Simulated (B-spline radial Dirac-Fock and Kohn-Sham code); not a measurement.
K-line shifts caused by a second vacancy in Am³⁺

System: Am³⁺, configuration [Rn] 5f6.

Model: relaxed Dirac-Fock hole states (ΔSCF) with Breit and QED corrections and a finite nucleus. Program: a radial B-spline solver. Each two-hole energy is an average over J within one jj subconfiguration, not an observable level; in light atoms, where LS coupling holds, the j-resolved values are not observed lines, and for a K spectator the Kα1 hypersatellite is nearly forbidden. The model has no electron correlation.

Lines without a spectator: Kα2 (K-L2) 102019.1 eV, Kα1 (K-L3) 106459.7 eV, Kβ3 (K-M2) 119219.9 eV, Kβ1 (K-M3) 120260.4 eV. Shifts in eV with one spectator hole (a dash: not computed, or left out as unreliable):

```csv
spectator hole,Kα2,Kα1,Kβ3,Kβ1
K (1s),+1485.9,+1687.3,+1951.7,+2000.4
L2 (2p1/2),+214.0,+315.4,–,+534.2
L3 (2p3/2),+114.0,+142.9,+319.5,–
M2 (3p1/2),–,+55.1,+91.4,+109.9
M3 (3p3/2),+19.72,–,+61.3,+65.2
M4 (3d3/2),+5.47,+3.41,–,–
M5 (3d5/2),-1.03,+5.04,–,–
```
